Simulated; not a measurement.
Values are calculated unless marked as measured or tabulated.
Kinetic energies: the exact non-interacting value of the Kohn-Sham orbitals and orbital-free approximations, as 100 (|E| - |E exact|)/|E exact|, negative where the magnitude is too small. Species: Zr4+ [Kr]; Ne3+ [He] 2s2 2p3; Ho55+ [Ne] 3s2; Re [Xe] 4f14 5d5 6s2; Pu58+ [Kr]. Level of theory: non-relativistic Kohn-Sham, exchange-only LDA, spin-polarised, spherical densities, point nucleus (a radial shooting solver on a logarithmic mesh with Libxc functionals). Every spin shell is full or empty, so the densities are truly spherical. Functionals are evaluated on that one density, not self-consistently.

functional,Zr4+,Ne3+,Ho55+,Re,Pu58+
exact (hartree),3530.38,123.043,8781.19,15772.7,24320.4
Thomas-Fermi,-5.67,-8.64,-6.49,-4.75,-4.99
von Weizsacker,-55.23,-24.53,-46.68,-63.82,-62.25
TF + vW,+39.10,+66.83,+46.82,+31.43,+32.76
TF + vW/5,+3.28,+6.45,+4.17,+2.49,+2.56
LC94,+0.06,+0.10,+0.14,-0.02,-0.08
APBEK,+0.13,+0.18,+0.23,+0.01,-0.05
revAPBEK,+0.33,+0.75,+0.52,+0.15,+0.10
Perdew 92,-0.69,-0.24,-0.56,-0.72,-0.79
Thakkar,-0.50,+0.10,-0.24,-0.80,-0.82
Pearson,-1.00,-2.78,-1.30,-0.89,-1.00
LKT,+20.93,+41.23,+26.21,+16.27,+17.05
PG1,+16.51,+34.68,+21.08,+12.68,+13.33
DePristo-Kress,-0.06,-0.52,+0.03,-0.23,-0.27
Ernzerhof,-0.37,+1.07,-0.03,-0.51,-0.54

Timing: 5 timed runs behind this took 0.13 to 0.4 s of wall time each (median 0.21 s), on one thread (processor not recorded).
